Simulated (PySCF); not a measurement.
Intended: HCl$_{2}$OTi (SMILES [OH][Ti+]([Cl])[Cl]), charge +1, singlet, geometry from GFN2-xTB (such geometries of metal compounds can be far from the true shape) (the multiplicity is a formal guess), HF/pcseg-1 in PySCF.

Here is a job for PySCF.
```python
from pyscf import gto, scf

mol = gto.Mole()
mol.atom = '''
    Ti    0.12390598    0.11494892    0.56608490
    Cl   -1.28243410   -1.29189440   -0.14479010
    Cl    0.22989792    1.49208641   -1.03198747
    O     1.59064046   -0.61057994    0.82154334
    H     2.44206012   -1.04750071    0.97900448
'''
mol.basis = 'pcseg-1'
mol.charge = 1
mol.verbose = 4
mol.spin = 2
mol.build()

mf = scf.UHF(mol)
mf.kernel()
mf.analyze()
```

It wrote (shortened):

```
PySCF version 2.14.0

[INPUT] verbose = 4
[INPUT] num. atoms = 5
[INPUT] num. electrons = 64
[INPUT] charge = 1
[INPUT] spin (= nelec alpha-beta = 2S) = 2
[INPUT] symmetry False subgroup None
[INPUT] Mole.unit = angstrom
[INPUT] Symbol           X                Y                Z      unit          X                Y                Z       unit  Magmom
[...]
nuclear repulsion = 349.765711996021
number of shells = 15
number of NR pGTOs = 201
number of NR cGTOs = 86
basis = pcseg-1
ecp = {}

******** <class 'pyscf.scf.uhf.UHF'> ********
method = UHF
initial guess = minao
damping factor = 0
level_shift factor = 0
DIIS = <class 'pyscf.scf.diis.CDIIS'>
diis_start_cycle = 1
diis_space = 8
diis_damp = 0
SCF conv_tol = 1e-09
SCF conv_tol_grad = None
SCF max_cycles = 50
direct_scf = True
direct_scf_tol = 1e-13
number electrons alpha = 33  beta = 31
Set gradient conv threshold to 3.16228e-05
init E= -1842.75852777082

cycle= 1 E= -1841.95371019577  delta_E= 0.805  |g|= 0.656  |ddm|= 2.28
cycle= 2 E= -1841.54610047198  delta_E= 0.408  |g|= 1.41  |ddm|= 2.11
cycle= 3 E= -1842.35195634316  delta_E= -0.806  |g|= 0.162  |ddm|= 0.928
cycle= 4 E= -1842.38951778601  delta_E= -0.0376  |g|= 0.0775  |ddm|= 0.355
cycle= 5 E= -1842.40556540004  delta_E= -0.016  |g|= 0.045  |ddm|= 0.256
cycle= 6 E= -1842.41152680961  delta_E= -0.00596  |g|= 0.0213  |ddm|= 0.211
cycle= 7 E= -1842.41259341404  delta_E= -0.00107  |g|= 0.0148  |ddm|= 0.0811
cycle= 8 E= -1842.41331563226  delta_E= -0.000722  |g|= 0.0121  |ddm|= 0.057
cycle= 9 E= -1842.4141995368  delta_E= -0.000884  |g|= 0.0105  |ddm|= 0.0633
cycle= 10 E= -1842.41575270136  delta_E= -0.00155  |g|= 0.00769  |ddm|= 0.139
cycle= 11 E= -1842.41643969185  delta_E= -0.000687  |g|= 0.00615  |ddm|= 0.0893
cycle= 12 E= -1842.41687291013  delta_E= -0.000433  |g|= 0.00481  |ddm|= 0.0728
cycle= 13 E= -1842.41708210748  delta_E= -0.000209  |g|= 0.00371  |ddm|= 0.0569
cycle= 14 E= -1842.41725268595  delta_E= -0.000171  |g|= 0.00342  |ddm|= 0.0463
cycle= 15 E= -1842.41733339156  delta_E= -8.07e-05  |g|= 0.00275  |ddm|= 0.0272
cycle= 16 E= -1842.4173920725  delta_E= -5.87e-05  |g|= 0.00276  |ddm|= 0.0175
cycle= 17 E= -1842.41738778119  delta_E= 4.29e-06  |g|= 0.00273  |ddm|= 0.00199
cycle= 18 E= -1842.41738665083  delta_E= 1.13e-06  |g|= 0.00268  |ddm|= 0.00335
cycle= 19 E= -1842.41738557663  delta_E= 1.07e-06  |g|= 0.00266  |ddm|= 0.000452
cycle= 20 E= -1842.41738336362  delta_E= 2.21e-06  |g|= 0.00252  |ddm|= 0.013
[...]
converged SCF energy = -1842.41732907299  <S^2> = 2.0532752  2S+1 = 3.035309
Total Energy =                       -1842.417329072992970
[...]
spin_pop of  1 Cl 4px       0.00034
spin_pop of  1 Cl 4py      -0.00032
spin_pop of  1 Cl 4pz       0.00163
spin_pop of  1 Cl 3dxy      0.00014
spin_pop of  1 Cl 3dyz     -0.00108
spin_pop of  1 Cl 3dz^2    -0.00003
spin_pop of  1 Cl 3dxz     -0.00056
spin_pop of  1 Cl 3dx2-y2   -0.00063
spin_pop of  2 Cl 1s       -0.00000
spin_pop of  2 Cl 2s       -0.00000
spin_pop of  2 Cl 3s        0.00643
spin_pop of  2 Cl 4s       -0.00067
spin_pop of  2 Cl 2px       0.00001
spin_pop of  2 Cl 2py       0.00000
spin_pop of  2 Cl 2pz       0.00000
spin_pop of  2 Cl 3px       0.32689
spin_pop of  2 Cl 3py       0.14804
spin_pop of  2 Cl 3pz       0.09858
spin_pop of  2 Cl 4px       0.00008
spin_pop of  2 Cl 4py       0.00029
spin_pop of  2 Cl 4pz       0.00130
spin_pop of  2 Cl 3dxy     -0.00086
spin_pop of  2 Cl 3dyz      0.00013
spin_pop of  2 Cl 3dz^2    -0.00122
spin_pop of  2 Cl 3dxz     -0.00014
spin_pop of  2 Cl 3dx2-y2   -0.00005
spin_pop of  3 O 1s        0.00000
spin_pop of  3 O 2s       -0.00431
spin_pop of  3 O 3s       -0.00036
spin_pop of  3 O 2px      -0.00464
spin_pop of  3 O 2py      -0.00076
spin_pop of  3 O 2pz      -0.01217
spin_pop of  3 O 3px      -0.00016
spin_pop of  3 O 3py      -0.00016
spin_pop of  3 O 3pz       0.00022
spin_pop of  3 O 3dxy     -0.00003
spin_pop of  3 O 3dyz      0.00001
spin_pop of  3 O 3dz^2     0.00001
spin_pop of  3 O 3dxz      0.00001
spin_pop of  3 O 3dx2-y2   -0.00002
spin_pop of  4 H 1s       -0.00098
spin_pop of  4 H 2s       -0.00035
spin_pop of  4 H 2px      -0.00000
spin_pop of  4 H 2py       0.00000
spin_pop of  4 H 2pz      -0.00002
 ** Mulliken Spin Density (per atom)  **
spin density of  0 Ti =      0.87049
spin density of  1 Cl =      0.57442
spin density of  2 Cl =      0.57882
spin density of  3 O =     -0.02237
spin density of  4 H =     -0.00135
 ** Mulliken pop alpha/beta on meta-lowdin orthogonal AOs **
 ** Mulliken pop       alpha | beta **
In total            33.00000 | 31.00000
 ** Mulliken atomic charges   ( Nelec_alpha | Nelec_beta ) **
charge of  0Ti =      1.44497  (    10.71276      9.84227 )
charge of  1Cl =     -0.06735  (     8.82088      8.24646 )
charge of  2Cl =     -0.06366  (     8.82124      8.24242 )
charge of  3O =     -0.70960  (     4.34361      4.36599 )
charge of  4H =      0.39564  (     0.30151      0.30286 )

WARN: System has nonzero charge 1; the dipole moment is origin-dependent.
Location of origin: [0. 0. 0.]

Dipole moment(X, Y, Z, Debye):  0.47215,  0.86053,  3.48838
```

Problem. Find the mistake and give the fix.

Solution. The spin was typed as 2, another state of the same parity. The run ends without an error, but with the wrong result: -1842.41733 Eh against -1842.46249 Eh for the correct input (28.34 kcal/mol). Signs: electrons (alpha, beta) 33, 31 in place of 32, 32; <S^2> 2.05 in place of 0.00. Mend: spin=0.
```diff
 mol.charge = 1
-mol.spin = 2
 mol.build()
-mf = scf.UHF(mol)
+mf = scf.RHF(mol)
 mf.kernel()
```
